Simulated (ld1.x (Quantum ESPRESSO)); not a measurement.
hydrogen (H): ultrasoft pseudisation with PBE, non-relativistic reference atom.

- Element: hydrogen (H)
- Generator: ld1.x (Quantum ESPRESSO) 7.5
- Type: ultrasoft
- Functional: PBE
- Relativity: non-relativistic
- Frozen core: none
- Valence charge: 1
- Reference configuration: 1s1
- Partial waves: 1s (bound): rcut 0.60, rcutus 0.70 bohr; 1s channel at 0.05 Ry: rcut 0.60, rcutus 0.70 bohr; 2p channel at 0.35 Ry: rcut 0.50, rcutus 0.55 bohr; 2p channel at 0.95 Ry: rcut 0.50, rcutus 0.55 bohr
- Local potential: all-electron potential smoothed inside 0.60 bohr (lloc = -1)
- Core correction: none
- Augmentation charge: PSQ, inside the norm-conserving radii

All-electron outer shells of the reference configuration (PBE, non-relativistic, ld1.x):

```csv
shell,level (eV),outermost node (bohr),outermost maximum (bohr)
1s,-6.49,–,1.03
```

What the tests gave:

* Cutoffs needed: 30 Ry and 60 Ry (the cutoffs (Ry, on a coarse ladder) from which the occupation-weighted sum of valence levels, in a spherical-Bessel basis at the reference potential, stays within 10 and 1 mRy of its value at 400 Ry)
* Ghost test: no extra level below or beside the all-electron valence levels (s, p, d, f tested) (spherical-Bessel basis up to 400 Ry, 20 bohr box)
* Lowest eigenvalue of the overlap operator: 0.99 (s channel)
* Density cutoff estimated by the generator: 1127 Ry

Generation and tests took about 0.36 s on one core of a shared server CPU.
